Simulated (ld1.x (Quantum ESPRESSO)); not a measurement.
**Pseudopotential generation for oxygen (O): ultrasoft, PBE, scalar-relativistic.**

Input for ld1.x (Quantum ESPRESSO) 7.5:

```
&input
   title='O', zed=8., rel=1, dft='PBE', iswitch=3,
   config='[He] 2s2 2p4 3d-2',
   nld=3, rlderiv=1.65, eminld=-40.0, emaxld=5.0, deld=0.1
 /
 &inputp
   pseudotype=3, tm=.true., lloc=-2, rcloc=0.45,
   nlcc=.false.,
   file_pseudopw='O.UPF', file_wfcaegen='ae.wfc', file_wfcncgen='nc.wfc', file_beta='beta', file_chi='chi', file_wfcusgen='us.wfc'
 /
6
1S  1  0   2.00   0.00  0.30  0.40  0.0
2S  2  0   2.00   0.00  0.30  0.40  0.0
2P  2  1   4.00   0.00  1.30  1.50  0.0
2P  2  1   0.00   2.30  1.30  1.50  0.0
3D  3  2  -2.00  -0.15  1.25  1.40  0.0
3D  3  2  -2.00   1.85  1.25  1.40  0.0
 &test
   configts(1)='1s2 2s2 2p4'
 /
```

Command:

```bash
ld1.x < O.in > O.out
```

The program printed (shortened: banner, matrices, multipoles, cross overlaps and the repeated all-electron block are left out):

```
[... start of the log left out ...]

      Local pseudo, rcloc= 0.447 Estimated cut-off energy=   156.24 Ry

      Wfc   1S  rcut= 0.300  Using Troullier-Martins method
      Wfc-us  1S rcutus= 0.405  Estimated cut-off energy=   315.11 Ry

      Wfc   2S  rcut= 0.300  Using Troullier-Martins method
      Wfc-us  2S rcutus= 0.405  Estimated cut-off energy=   686.53 Ry

      Wfc   2P  rcut= 1.311  Using Troullier-Martins method
      Wfc-us  2P rcutus= 1.485  Estimated cut-off energy=    35.62 Ry

      Wfc   2P  rcut= 1.311  Using Troullier-Martins method
      Wfc-us  2P rcutus= 1.485  Estimated cut-off energy=    68.44 Ry

      Wfc   3D  rcut= 1.247  Using Troullier-Martins method
      Wfc-us  3D rcutus= 1.413  Estimated cut-off energy=    50.65 Ry

      Wfc   3D  rcut= 1.247  Using Troullier-Martins method
      Wfc-us  3D rcutus= 1.413  Estimated cut-off energy=    52.52 Ry

       Warning: n=1, l=0 expected 0 nodes, found 1
       Setting wfc to zero for this iteration
       (This warning will only be printed once per wavefunction)

     ------------------- End of pseudopotential generation -------------------

     Computing logarithmic derivative in   1.65174
       Zero norm: self consistency problem; state:  1 (l=  0, j=0.0)

 %%%%%%%%%%%%%%%%%%%%%%%%%%%%%%%%%%%%%%%%%%%%%%%%%%%%%%%%%%%%%%%%%%%%%%%%%%%%%%
     Error in routine chargeps (1):
     negative rho
 %%%%%%%%%%%%%%%%%%%%%%%%%%%%%%%%%%%%%%%%%%%%%%%%%%%%%%%%%%%%%%%%%%%%%%%%%%%%%%

     stopping ...
```

The run stopped because the pseudo-density turned negative during the self-consistent test, most likely because a state had been found with a wrong node count and its wave set to zero before.

The run took about 1.2 s on one core of a shared server CPU.
